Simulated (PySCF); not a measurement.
C2H8BClO, neutral, multiplicity 1. Atoms are numbered in the order given.

```xyz
13

B     -0.0982     0.2536     0.2751
Cl     0.9794    -0.5115    -1.0546
C      0.4870     0.0646     1.7402
H      0.8030    -0.9689     1.9621
H     -0.2295     0.3835     2.5150
H      1.3854     0.6926     1.8509
C     -0.7152     1.6548    -0.1490
H     -1.4614     2.0139     0.5787
H     -1.1790     1.6506    -1.1499
H      0.0907     2.4052    -0.1848
O     -1.4294    -0.8179     0.2212
H     -1.0519    -1.6989     0.3720
H     -1.7111    -0.8228    -0.7074
```

The structure is a stationary point at PBE0-D3(BJ)/def2-SVP. The structure was generated by enumeration; whether it is a known compound was not checked.

The numbers are results of ωB97X/def2-TZVP run with PySCF, not measurements.

ESP charges are fitted to the potential on shells at 1.4 to 2.0 van der Waals radii. Atomic charges (e):

```tsv
atom	ESP fit	meta-Löwdin	Mulliken	IAO
B1	0.72	0.21	0.06	0.25
Cl2	-0.42	-0.29	-0.25	-0.28
C3	-0.69	-0.45	-0.43	-0.57
H4	0.13	0.10	0.10	0.13
H5	0.15	0.11	0.12	0.14
H6	0.16	0.13	0.13	0.16
C7	-0.67	-0.45	-0.43	-0.57
H8	0.14	0.11	0.12	0.14
H9	0.12	0.10	0.10	0.13
H10	0.15	0.13	0.13	0.16
O11	-0.58	-0.44	-0.40	-0.48
H12	0.40	0.38	0.38	0.40
H13	0.39	0.38	0.38	0.40
```

### Question
Give the Mayer and Wiberg (Löwdin basis) orders of the bonds. (An estimate is asked for; the answer gives what the named calculation found.)

### Answer

| bond | Mayer | Wiberg |
|---|---|---|
| B1–Cl2 | 1.25 | 1.77 |
| B1–C3 | 1.02 | 1.30 |
| C3–H4 | 0.96 | 0.87 |
| C3–H5 | 0.96 | 0.87 |
| C3–H6 | 0.96 | 0.86 |
| B1–C7 | 1.02 | 1.30 |
| C7–H8 | 0.96 | 0.87 |
| C7–H9 | 0.96 | 0.87 |
| C7–H10 | 0.96 | 0.86 |
| B1–O11 | 0.52 | 0.94 |
| O11–H12 | 0.86 | 0.97 |
| O11–H13 | 0.85 | 0.97 |
